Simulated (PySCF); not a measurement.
Isomers of C7H14NP.

All values: PBE0/pcSseg-1 (PySCF) at GFN2-xTB geometries, gas phase, one conformer each.

(1) Rank by LUMO energy, highest first.
A. `[CH3:1]/[CH:2]=[CH:3]\[P@:4]1(=[NH:5])[CH2:6][C@H:7]([CH3:8])[CH2:9]1` with C2–C3–P4–N5 84°, C3–P4–C6–C7 -121°, P4–C6–C7–C8 139°, C6–C7–C9–P4 -17°, C3–P4–C9–C7 121°
B. `[CH3:1][P:2]([CH3:3])(=[NH:4])[C:5]1=[CH:6][CH2:7][CH2:8][CH2:9]1` with C1–P2–C5–C6 137°, C5–C6–C7–C8 -13°, C6–C7–C8–C9 21°, C7–C8–C9–C5 -21°, P2–C5–C9–C8 -167°
C. `[CH3:1][C:2]([CH3:3])=[P:4][N:5]1[CH2:6][CH2:7][CH2:8][CH2:9]1` with C2–P4–N5–C6 -159°, P4–N5–C6–C7 -93°, N5–C6–C7–C8 -31°, C6–C7–C8–C9 11°, C7–C8–C9–N5 13°
D. `[CH3:1][P:2]([CH2:3][C:4]#[N:5])[C:6]([CH3:7])([CH3:8])[CH3:9]` with C1–P2–C3–C4 -70°
E. `[CH3:1][NH:2][P:3]1[CH2:4][CH2:5][C:6]([CH3:7])=[C:8]1[CH3:9]` with C1–N2–P3–C4 94°, N2–P3–C4–C5 74°, P3–C4–C5–C6 26°, C4–C5–C6–C7 164°, N2–P3–C8–C6 -84°
F. `[NH:1]=[P@:2]12[CH2:3][CH2:4][CH2:5][C@H:6]1[CH2:7][CH2:8][CH2:9]2` with N1–P2–C3–C4 -110°, P2–C3–C4–C5 -45°, C3–C4–C5–C6 50°, C4–C5–C6–C7 -143°

(2) Rank by dipole moment, highest first.
A. `[CH3:1][C:2]#[C:3][P:4]([NH2:5])[C:6]([CH3:7])([CH3:8])[CH3:9]` with C3–P4–N5–H 18° and -108°
B. `[CH3:1]/[CH:2]=[CH:3]\[P@:4]1(=[NH:5])[CH2:6][C@H:7]([CH3:8])[CH2:9]1` with C2–C3–P4–N5 84°, C3–P4–C6–C7 -121°, P4–C6–C7–C8 139°, C6–C7–C9–P4 -17°, C3–P4–C9–C7 121°
C. `[CH3:1][CH2:2]/[CH:3]=[P:4]/[N:5]1[CH2:6][CH2:7][CH2:8][CH2:9]1` with C1–C2–C3–P4 -3°, C3–P4–N5–C6 179°, P4–N5–C6–C7 -132°, N5–C6–C7–C8 -39°, C6–C7–C8–C9 35°, C7–C8–C9–N5 -19°
D. `[CH3:1][CH:2]([CH3:3])[CH2:4][PH:5][CH2:6][CH2:7][C:8]#[N:9]` with C1–C2–C4–P5 -65°, C2–C4–P5–C6 -169°, C4–P5–C6–C7 168°, P5–C6–C7–C8 178°
E. `N=P12CCC(CC1)CC2`
F. `[CH3:1][C:2]([CH3:3])=[P:4][N:5]1[CH2:6][CH2:7][CH2:8][CH2:9]1` with C2–P4–N5–C6 -159°, P4–N5–C6–C7 -93°, N5–C6–C7–C8 -31°, C6–C7–C8–C9 11°, C7–C8–C9–N5 13°

(3) Rank by the highest Hirshfeld charge on any atom, lowest value first.
A. `[CH3:1][NH:2][P:3]1[CH2:4][CH2:5][C:6]([CH3:7])=[C:8]1[CH3:9]` with C1–N2–P3–C4 94°, N2–P3–C4–C5 74°, P3–C4–C5–C6 26°, C4–C5–C6–C7 164°, N2–P3–C8–C6 -84°
B. `[CH3:1]/[CH:2]=[CH:3]\[P@:4]1(=[NH:5])[CH2:6][C@H:7]([CH3:8])[CH2:9]1` with C2–C3–P4–N5 84°, C3–P4–C6–C7 -121°, P4–C6–C7–C8 139°, C6–C7–C9–P4 -17°, C3–P4–C9–C7 121°
C. `[CH3:1][C:2]([CH3:3])=[P:4][N:5]1[CH2:6][CH2:7][CH2:8][CH2:9]1` with C2–P4–N5–C6 -159°, P4–N5–C6–C7 -93°, N5–C6–C7–C8 -31°, C6–C7–C8–C9 11°, C7–C8–C9–N5 13°
D. `[CH3:1][P:2]([CH3:3])(=[NH:4])[C:5]1=[CH:6][CH2:7][CH2:8][CH2:9]1` with C1–P2–C5–C6 137°, C5–C6–C7–C8 -13°, C6–C7–C8–C9 21°, C7–C8–C9–C5 -21°, P2–C5–C9–C8 -167°
E. `[CH3:1][C:2]1=[CH:3][CH2:4][CH2:5][P:6]1[N:7]([CH3:8])[CH3:9]` with C5–P6–N7–C8 107°
F. `[CH3:1][CH2:2]/[CH:3]=[P:4]/[N:5]1[CH2:6][CH2:7][CH2:8][CH2:9]1` with C1–C2–C3–P4 -3°, C3–P4–N5–C6 179°, P4–N5–C6–C7 -132°, N5–C6–C7–C8 -39°, C6–C7–C8–C9 35°, C7–C8–C9–N5 -19°

Answers

(1) F (1.08 eV), D (0.49 eV), E (0.24 eV), B (-0.06 eV), A (-0.44 eV), C (-0.85 eV).

(2) D (4.05 D), E (3.73 D), B (3.55 D), A (2.20 D), C (1.91 D), F (1.32 D).

(3) C (+0.098 e), F (+0.129 e), A (+0.159 e), E (+0.178 e), B (+0.388 e), D (+0.399 e).

All values together:

```csv
SMILES,μ (D),HOMO (eV),LUMO (eV),lowest IAO charge (e),highest IAO charge (e),lowest Hirshfeld charge (e),highest Hirshfeld charge (e)
CC1=CCCP1N(C)C,1.49,-6.20,0.25,-0.472 (C),+0.597 (P),-0.130 (N),+0.178 (P)
N=P12CCC(CC1)CC2,3.73,-5.96,0.81,-0.999 (N),+1.351 (P),-0.429 (N),+0.390 (P)
N=[P@]12CCC[C@H]1CCC2,3.48,-5.97,1.08,-0.985 (N),+1.301 (P),-0.424 (N),+0.394 (P)
CP(C)(=N)C1=CCCC1,3.64,-6.08,-0.06,-1.010 (N),+1.375 (P),-0.426 (N),+0.399 (P)
C=CP(C)N1CCCC1,0.55,-5.66,-0.17,-0.609 (C),+0.602 (P),-0.173 (C),+0.188 (P)
CC(C)=PN1CCCC1,1.32,-5.73,-0.85,-0.445 (N),+0.404 (P),-0.130 (N),+0.098 (P)
CC#CP(N)C(C)(C)C,2.20,-6.34,0.25,-0.761 (N),+0.661 (P),-0.257 (N),+0.209 (P)
CC/C=P/N1CCCC1,1.91,-5.56,-0.48,-0.479 (C),+0.472 (P),-0.141 (C),+0.129 (P)
CC(C)CPCCC#N,4.05,-7.24,0.15,-0.424 (C),+0.325 (P),-0.235 (N),+0.127 (P)
CP(CC#N)C(C)(C)C,5.02,-7.02,0.49,-0.613 (C),+0.496 (P),-0.235 (N),+0.178 (P)
C/C=C\[P@]1(=N)C[C@H](C)C1,3.55,-6.09,-0.44,-0.974 (N),+1.319 (P),-0.415 (N),+0.388 (P)
CNP1CCC(C)=C1C,1.24,-5.57,0.24,-0.622 (N),+0.576 (P),-0.211 (N),+0.159 (P)
```

Conformers: `[CH3:1][C:2]1=[CH:3][CH2:4][CH2:5][P:6]1[N:7]([CH3:8])[CH3:9]` with C5–P6–N7–C8 107°; `[NH:1]=[P@:2]12[CH2:3][CH2:4][CH2:5][C@H:6]1[CH2:7][CH2:8][CH2:9]2` with N1–P2–C3–C4 -110°, P2–C3–C4–C5 -45°, C3–C4–C5–C6 50°, C4–C5–C6–C7 -143°; `[CH3:1][P:2]([CH3:3])(=[NH:4])[C:5]1=[CH:6][CH2:7][CH2:8][CH2:9]1` with C1–P2–C5–C6 137°, C5–C6–C7–C8 -13°, C6–C7–C8–C9 21°, C7–C8–C9–C5 -21°, P2–C5–C9–C8 -167°; `[CH2:1]=[CH:2][P:3]([CH3:4])[N:5]1[CH2:6][CH2:7][CH2:8][CH2:9]1` with C1–C2–P3–C4 -112°, C2–P3–N5–C6 172°, P3–N5–C6–C7 85°, N5–C6–C7–C8 25°, C6–C7–C8–C9 -2°, C7–C8–C9–N5 -22°; `[CH3:1][C:2]([CH3:3])=[P:4][N:5]1[CH2:6][CH2:7][CH2:8][CH2:9]1` with C2–P4–N5–C6 -159°, P4–N5–C6–C7 -93°, N5–C6–C7–C8 -31°, C6–C7–C8–C9 11°, C7–C8–C9–N5 13°; `[CH3:1][C:2]#[C:3][P:4]([NH2:5])[C:6]([CH3:7])([CH3:8])[CH3:9]` with C3–P4–N5–H 18° and -108°; `[CH3:1][CH2:2]/[CH:3]=[P:4]/[N:5]1[CH2:6][CH2:7][CH2:8][CH2:9]1` with C1–C2–C3–P4 -3°, C3–P4–N5–C6 179°, P4–N5–C6–C7 -132°, N5–C6–C7–C8 -39°, C6–C7–C8–C9 35°, C7–C8–C9–N5 -19°; `[CH3:1][CH:2]([CH3:3])[CH2:4][PH:5][CH2:6][CH2:7][C:8]#[N:9]` with C1–C2–C4–P5 -65°, C2–C4–P5–C6 -169°, C4–P5–C6–C7 168°, P5–C6–C7–C8 178°; `[CH3:1][P:2]([CH2:3][C:4]#[N:5])[C:6]([CH3:7])([CH3:8])[CH3:9]` with C1–P2–C3–C4 -70°; `[CH3:1]/[CH:2]=[CH:3]\[P@:4]1(=[NH:5])[CH2:6][C@H:7]([CH3:8])[CH2:9]1` with C2–C3–P4–N5 84°, C3–P4–C6–C7 -121°, P4–C6–C7–C8 139°, C6–C7–C9–P4 -17°, C3–P4–C9–C7 121°; `[CH3:1][NH:2][P:3]1[CH2:4][CH2:5][C:6]([CH3:7])=[C:8]1[CH3:9]` with C1–N2–P3–C4 94°, N2–P3–C4–C5 74°, P3–C4–C5–C6 26°, C4–C5–C6–C7 164°, N2–P3–C8–C6 -84°.

Timing: 12 timed runs behind this (PBE0/pcSseg-1 NMR shielding; inputs of 23 atoms) took 40 s to 3.1 min of wall time each (median 71 s), on one thread of various Arm Neoverse and Intel Xeon processors (where recorded). Some hosts were shared with other jobs.
